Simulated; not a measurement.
Starting geometry of a relaxation: HfHCl3, start shape: square planar, trans Cl/Cl, Cl/H.

```xyz
5

Hf     0.1387     0.0000     0.0000
H      2.1510     0.0000     0.0000
Cl     0.1387     2.7058     0.0000
Cl    -2.5671     0.0000     0.0000
Cl     0.1387    -2.7058     0.0000
```
Charge 0, spin multiplicity 1.

### Question
Describe the outcome of relaxing it with PBE0/def2-TZVP with def2 ECPs, restricted.

### Answer
After 6 energy evaluations the energy has fallen by 204.1 kJ/mol and the intended bonds are there, in a shape that is four-coordinate with largest angles of 180° and 168°, trans Cl/Cl, Cl/H. The end point (C2v): saddle of order 2, 606i, 43i cm⁻¹. The lowest imaginary mode moves mainly H2. The symmetry of the start probably held the run here.
Displaced along the imaginary mode, the structure relaxes by a further 220.4 kJ/mol and now the bonds are those of the previous point, in a shape that is tetrahedral (now against before: Cl–Hf 2.32 against 2.35/2.39 Å; H–Hf 1.83 against 1.88 Å; sorted bond angles differing by up to 75°). The end point (C3v): minimum.

Final geometry:
```xyz
5

Hf    -0.0005     0.0000    -0.0389
H      1.1249     0.0000    -1.4768
Cl     0.5068     1.9391     1.1293
Cl    -2.1379     0.0000    -0.9410
Cl     0.5068    -1.9392     1.1293
```

Spin–orbit coupling is left out, which matters for heavy atoms. Bonds are judged by distance (1.2 times the sum of covalent radii, 1.32 for bridging hydrogen, 1.5 where pieces are held stiffly; atoms across a flat four-ring of two O, N, S or halogen bridges, and doubly bridged s-block atoms, are not joined).
